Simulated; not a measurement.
A set of 12 reactions (group exchange), with CCSD(T)/CBS values in kJ/mol:

```json
{"reaction": "`C=CCCC=C` + `CB(Cl)Cl` → `C=CCB(Cl)Cl` + `C=CCC`", "ΔE": "7.3"}
{"reaction": "`F[SiH2]N[SiH2]Cl` + `FCS` → `S[SiH2]Cl` + `FCN[SiH2]F`", "ΔE": "2.1"}
{"reaction": "`BC(O)(F)Cl` + `C[SiH2]NCF` → `BCN[SiH2]C` + `OC(F)(F)Cl`", "ΔE": "-24.7"}
{"reaction": "`F[SiH2]N[SiH2]Cl` + `[SiH3]C/C=C/Cl` → `F[SiH2]N[SiH2][SiH3]` + `Cl/C=C/CCl`", "ΔE": "171.0"}
{"reaction": "`BN(CC)C(C)(C)C` + `C=CC([SiH3])=S` → `BC([SiH3])=S` + `C=CN(CC)C(C)(C)C`", "ΔE": "134.4"}
{"reaction": "`CCOBCl` + `CF` → `FCBCl` + `CCO`", "ΔE": "149.5"}
{"reaction": "`CC(F)Br` + `CCl` → `CC(F)CCl` + HBr", "ΔE": "-25.1"}
{"reaction": "`C[CH2][SbH][OH]` + `C[SiH3]` → `[OH][SbH][CH2][SiH3]` + `CC`", "ΔE": "-12.4"}
{"reaction": "`BC(O)(F)Cl` + `CBOC` → `BB(C)OC` + `OC(F)Cl`", "ΔE": "2.5"}
{"reaction": "`[BH2][GaH2]` + `C/N=C/[SeH]` → `BC/N=C/[SeH]` + `[GaH3]`", "ΔE": "-9.7"}
{"reaction": "`N[SiH2]C[SiH2]N` + CH₃NH₂ → `NCC[SiH2]N` + `N[SiH3]`", "ΔE": "59.0"}
{"reaction": "`C[S][GaH2]` + `CC1=CC1` → `CC1=CC1C` + `[SH][GaH2]`", "ΔE": "-24.9"}
```

Isolated molecules relaxed with PBE0-D4/def2-TZVP; ΔE leaves out vibrations. CCSD(T)/CBS adds triple-zeta CCSD(T) − MP2 to the extrapolated MP2 energy (def2 sets, frozen cores). This one scheme is used for every species. Double bonds are as drawn, so ΔE can hold a change between cis and trans. Functionals use def2-TZVPP. B3LYP here is the variant with VWN-RPA as its local correlation; programs differ in this. Elements past krypton have def2 core potentials. For Br, Ga, Sb, Se outer-core shells are correlated without core-valence functions, which leaves a few kJ/mol of doubt a bond. Scalar relativity is left out up to krypton. One conformer a species, not always the lowest. Close contacts that the SMILES don't draw, and that count in the energies: O···B 1.81 Å in `BC(O)(F)Cl`; S···B 2.10 Å in `BC([SiH3])=S`.

Give the mean, mean absolute and largest difference (level minus CCSD(T)/CBS, kJ/mol) for: PBE-D4, PBE0-D4, B3LYP-D4, ωB97M-V, r2SCAN, PBE0, B3LYP, HF/def2-TZVPP, SCS-MP2/def2-TZVPP, CCSD/def2-TZVPP, HF/def2-QZVPP, MP2/def2-QZVPP, SCS-MP2/def2-QZVPP, HF/CBS(def2). (Best estimate.)

The program gave:
```
             level  mean  mean absolute  largest
            PBE-D4  -2.7            7.4    -23.0
           PBE0-D4  -3.7            4.8    -17.6
          B3LYP-D4  -0.8            2.8     -6.5
           ωB97M-V  -0.9            3.3     -8.5
            r2SCAN  -1.5            3.8    -17.2
              PBE0  -3.6            5.0    -16.0
             B3LYP  -0.9            3.4      9.6
     HF/def2-TZVPP  -4.2           10.1    -33.2
SCS-MP2/def2-TZVPP   0.5            2.7     -6.2
   CCSD/def2-TZVPP  -1.5            2.1     -5.2
     HF/def2-QZVPP  -4.0           10.5    -34.0
    MP2/def2-QZVPP   1.1            3.3     12.0
SCS-MP2/def2-QZVPP   0.9            2.6      7.4
      HF/CBS(def2)  -4.0           10.6    -34.1
```

The largest T1 diagnostic in the set is 0.020, for `BC([SiH3])=S` (customary mark 0.02).

CCSD(T)/CBS is a level of theory with its own doubt, and the functionals carry their triple-zeta basis error, so these figures describe this set and don't rank the functionals.

Wall-clock times of runs on species here (2 to 26 atoms): PBE-D4/def2-TZVPP single point (46 runs), 0.55 to 13 s each on 2 to 4 threads, plus one NVIDIA H100 GPU for 4 of the runs; B3LYP-D4/def2-TZVPP single point (46 runs), 0.55 to 26 s each on 2 to 4 threads, plus one NVIDIA H100 GPU for 4 of the runs; wB97M-V/def2-TZVPP single point (46 runs), 1.5 to 23 s each on 2 to 4 threads, plus one NVIDIA H100 GPU for 4 of the runs; MP2/def2-QZVPP single point (38 runs), 3.8 to 42 s each on 2 to 4 threads, plus one NVIDIA H100 GPU for 4 of the runs; CCSD(T)/def2-QZVPP single point (7 runs), 6.5 s to 4.8 min each on 2 to 4 threads, plus one NVIDIA H100 GPU for one of the runs; CCSD(T)/def2-TZVPP single point (46 runs), 0.89 s to 18 min each on 2 to 4 threads, plus one NVIDIA H100 GPU for 5 of the runs. They ran on various AMD EPYC, Arm Neoverse and Intel Xeon processors (where recorded). Some hosts and some GPUs were shared with other jobs. The program was a development build.
